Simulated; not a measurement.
Valence configurations of Bh2+ (all share [Rn]). Method: scalar-relativistic Kohn-Sham, PBEsol, spin-polarised, spherical densities, point nucleus; open shells are filled with parallel spins first (spin-orbit coupling, left out, can overturn this in heavy ions); computed with a radial shooting solver on a logarithmic mesh with Libxc functionals. Energies are relative to 5f14 6d4 7s1; eigenvalues in eV for spin up.

| valence | E (eV) | moment (Bohr magnetons) | e(5f) | e(6d) | e(7p) | e(7s) |
|---|---|---|---|---|---|---|
| 5f14 6d4 7s1 | 0.000 | 5 | -54.936 | -22.807 | - | -24.071 |
| 5f14 6d4.5 7s0.5 | 0.668 | 5 | -53.942 | -22.197 | - | -23.617 |
| 5f13.5 6d4.5 7s1 | 16.328 | 6 | -58.100 | -23.600 | - | -24.451 |
| 5f14 6d4 7p1 | 9.961 | 5 | -56.900 | -24.320 | -15.217 | - |
| 5f12.5 6d4.5 7s2 | 55.349 | 6 | -66.753 | -26.276 | - | -25.691 |
| 5f13 6d4 7s2 | 36.407 | 5 | -63.513 | -25.448 | - | -25.316 |
| 5f12 6d6 7s1 | 75.120 | 7 | -67.775 | -25.604 | - | -25.278 |
| 5f14 6d3 7s1 7p1 | 9.198 | 5 | -58.936 | -25.538 | -15.764 | -26.142 |
| 5f13 6d5 7s1 | 33.633 | 7 | -61.271 | -24.376 | - | -24.808 |
| 5f14 6d3.5 7s1 7p0.5 | 4.455 | 5 | -56.936 | -24.186 | -14.990 | -25.125 |

NIST lists [Rn] 5f14 6d4 7s1 as the ground configuration; this level of theory agrees among the configurations tried. The energies are those of spherical high-spin densities, not of single terms.

Time and hardware: 10 timed runs behind this took 0.42 to 0.45 s of wall time each (median 0.43 s), on one thread (processor not recorded).
